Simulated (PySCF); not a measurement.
C2H6Zn, SMILES [CH3][Zn][CH3]. Heavy atoms are numbered as in [Zn:1]([CH3:2])[CH3:6]. Hydrogens are named by the atom that carries them.

Geometry: B3LYP-D3(BJ)/def2-SVP. The isomer is the one that the SMILES or the coordinates give; other isomers of the formula were not compared.

The numbers are results of PySCF with PBE/def2-TZVPD, not measurements.

Mulliken values depend strongly on the basis, most of all with diffuse functions as here. ESP charges are fitted to the potential on shells at 1.4 to 2.0 van der Waals radii. Atomic charges (e), one atom of each kind:

```json
[
 {"atom": "Zn1", "ESP fit": "0.71", "Mulliken": "0.13", "meta-Löwdin": "1.01", "IAO": "(withheld)"},
 {"atom": "C2 (CH3)", "ESP fit": "-0.95", "Mulliken": "-0.44", "meta-Löwdin": "-0.85", "IAO": "(withheld)"},
 {"atom": "H on C2", "ESP fit": "0.20", "Mulliken": "0.12", "meta-Löwdin": "0.12", "IAO": "(withheld)"}
]
```

Task: What belongs in the gaps? (The exact figures need the calculation; the answer reports its results.)

Result: 
- Zn1, IAO: 1.12
- C2 (CH3), IAO: -1.00
- H on C2, IAO: 0.14
